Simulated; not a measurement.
Gas-phase electronic energies from the program, PBE0-D4/def2-TZVP geometries. CCSD(T)/CBS is the MP2 limit (def2-TZVPP, def2-QZVPP) plus CCSD(T) − MP2 in def2-TZVPP, frozen cores. This one scheme is used for every species. One conformer a species, not always the lowest. Close contacts that the SMILES don't draw, and that count in the energies: Cl···Al 2.55 Å in `[CH3][Al]([CH3])[O]BCl`.

Consider the ligand exchange at the Al–O bond: `[CH3][Al]([CH3])[O]BCl` + `BN` → `B[NH][Al]([CH3])[CH3]` + `OBCl`.

```json
{"species": "`[CH3][Al]([CH3])[O]BCl`", "CCSD(T)/def2-TZVPP energy (Eh)": "-882.09715"}
{"species": "`BN`", "CCSD(T)/def2-TZVPP energy (Eh)": "-81.89156"}
{"species": "`B[NH][Al]([CH3])[CH3]`", "CCSD(T)/def2-TZVPP energy (Eh)": "-403.01880"}
{"species": "`OBCl`", "CCSD(T)/def2-TZVPP energy (Eh)": "-560.94024"}
```

Q: Work out ΔE.

A: ΔE = (-403.01880) + (-560.94024) − (-882.09715) − (-81.89156) = 0.02967 Eh = +77.9 kJ/mol. CCSD(T)/CBS gives +80.0 kJ/mol.

Largest T1 diagnostic among the species: 0.012.

In def2-TZVPP, CCSD(T) changes the Hartree–Fock value by +10.7 kJ/mol (the triples alone add +2.5 kJ/mol) and MP2 changes it by +12.3 kJ/mol. The D4 term adds +4.8 kJ/mol with B3LYP and +2.7 kJ/mol with PBE0; it sums over pairs of atoms, weighted by their polarisabilities, and B3LYP, whose exchange is more repulsive, gets the larger term.

B3LYP here is the variant with VWN-RPA as its local correlation; programs differ in this.

Wall times of runs on species here (5 to 14 atoms): PBE0-D4/def2-TZVPP single point (4 runs), 0.65 to 3.6 s each on 2 to 4 threads, plus one NVIDIA H100 GPU for one of the runs; CCSD(T)/def2-QZVPP single point (2 runs), 18 s to 4.8 min each on 2 threads. They ran on AMD EPYC 7R13 or Arm Neoverse V2 (where recorded). Some hosts and some GPUs were shared, and the program was a development build.
